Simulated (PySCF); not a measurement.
Constitutional and geometric isomers with formula CH7B3. Gas-phase values, no solvent. One relaxed conformer stands for each flexible species; it need not be the lowest. Strings in code marks are SMILES.

The HOMO–LUMO gap from two functionals at the same geometries (B3LYP-D3(BJ)/def2-TZVP), both in PySCF: PBE-D3(BJ)/def2-TZVP and B3LYP-D3(BJ)/def2-TZVP. B3LYP has the VWN-RPA correlation part, as in Gaussian. 

```
species   B3LYP-D3(BJ)/def2-TZVP (eV)
--------  ---------------------------
`BBCB`                           5.87
`BBBC`                           5.89
`BC(B)B`                         7.00
`BB(B)C`                         5.12
```

What does PBE-D3(BJ)/def2-TZVP give for each?


- `BBCB`: 3.96
- `BBBC`: 4.06
- `BC(B)B`: 5.14
- `BB(B)C`: 3.30
Over these rows, drawn at random from the members with no instability flagged (it was tested for open shells, ions and some series alone), PBE minus B3LYP-D3(BJ): mean -1.86 eV, from -1.91 eV to -1.82 eV.
